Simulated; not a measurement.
Q: The table gives one normalised radial function P(r) = r R(r) of At in [Hg] 6p5 (r in bohr). All-electron calculation, scalar-relativistic Kohn-Sham, PBEsol, spin-polarised, spherical densities, point nucleus; open shells are filled with parallel spins first (spin-orbit coupling, left out, can overturn this in heavy ions). Program: a radial shooting solver on a logarithmic mesh with Libxc functionals.

r	P
0.001266	0.0016
0.001997	0.0034
0.003176	0.0071
0.005011	0.0146
0.007905	0.0287
0.01247	0.0527
0.01968	0.0854
0.03105	0.1083
0.04899	0.0743
0.07791	-0.0538
0.1229	-0.1507
0.1939	0.0163
0.306	0.2156
0.4828	-0.0825
0.7617	-0.3253
1.202	0.1690
1.911	0.6752
3.016	0.5644
4.758	0.2105
7.507	0.0329

Which n and l does it have? It may be an empty orbital.

A: n = 6, l = 1: the number of nodes gives n - l - 1 = 4, the rise at small r (about r^(l+1), flatter next to the nucleus through relativity) gives l, and the extent must fit the shell. The curve is that of 6p up; the table hardly tells the two spins apart. 6p up: eigenvalue -6.953 eV, 4 radial nodes at r = 0.0661, 0.189, 0.445, 1.07 bohr, <r> = 2.62 bohr, 90 % of the charge inside 3.91 bohr.

The calculation behind this needed 0.43 s on one thread (processor not recorded).
